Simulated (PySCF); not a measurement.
Cartesian coordinates in Å; atom numbers follow the order of the lines, from 1:
```xyz
16

Hf    0.1073   -0.0286   -1.4188
B     0.0026   -1.5150    0.8470
C     1.2458   -0.6378    0.8385
C     1.1438    0.7635    0.8120
C    -0.1002    1.4113    0.6882
C    -1.3016    0.6652    0.6358
C    -1.2971   -0.7330    0.6631
H     0.0435   -2.7193    0.8546
H     2.2600   -1.0486    0.8520
H     2.0448    1.3844    0.8140
H    -0.1423    2.4995    0.6176
H    -2.2359    1.2201    0.5030
H    -2.2642   -1.2310    0.5414
Cl    2.2978   -0.0099   -2.2614
Cl   -0.9256    1.8084   -2.4671
Cl   -0.9129   -1.8630   -2.4535
```

All values are calculated (PySCF 2.14): PBE0-D3(BJ)/def2-SVP geometry, shieldings: GIAO B3LYP/pcSseg-1 (def2-TZVP on Hf). One conformer, no solvent, rapidly exchanging positions averaged, scalar relativity only through the core potential.

Referencing at the same level of theory: ¹³C (179.24 ppm) and ¹H (31.38 ppm) against TMS; BF3·OEt2 for ¹¹B (97.83 ppm); HCl for ³⁵Cl (930.46 ppm).

```
         atoms  nucleus  count  δ (ppm)
       H10/H12       ¹H      2     7.71
         C4/C6      ¹³C      2    145.9
            B2      ¹¹B      1     35.7
Cl14/Cl15/Cl16     ³⁵Cl      3        ?
         C3/C7      ¹³C      2    144.4
        H9/H13       ¹H      2        ?
            H8       ¹H      1     5.85
           H11       ¹H      1        ?
            C5      ¹³C      1    123.6
```

Fill in the missing shifts.

Answers


- H9/H13: 7.48 ppm, hydrogen on a carbon bonded to C, B, Hf
- H11: 7.01 ppm, hydrogen on a carbon bonded to 2 C, Hf
- Cl14/Cl15/Cl16: 455 ppm, chlorine bonded to Hf

Hf is described by an effective core potential, so it has no shielding of its own here; spin–orbit effects on the atoms bonded to it, which can be large, are absent, and the values of these neighbours are rough. Hydrogens on boron are broadened and split by ¹¹B (spin 3/2, 80 %) and 10B (spin 3). A carbon bonded to boron is broadened by the quadrupolar boron nucleus and is often missing from a measured spectrum. Shifts are as computed, not scaled to solution data. Of 1211 compounds with measured shifts, 218 miss one by over three times the rms of a fit or turn the order of signals round; such compounds aren't used in these exercises. The averaged Cl atoms aren't alike in the static structure (σ from 450 to 506 ppm); the average presumes fast exchange among these sites.

Time and hardware: the B3LYP/pcSseg-1 Hf:def2-TZVP NMR shielding run behind this (16 atoms in its input) took 55 s (wall time) on one thread of Arm Neoverse V1, with a peak memory of 1.3 GiB. The host was shared, so the time is rough.
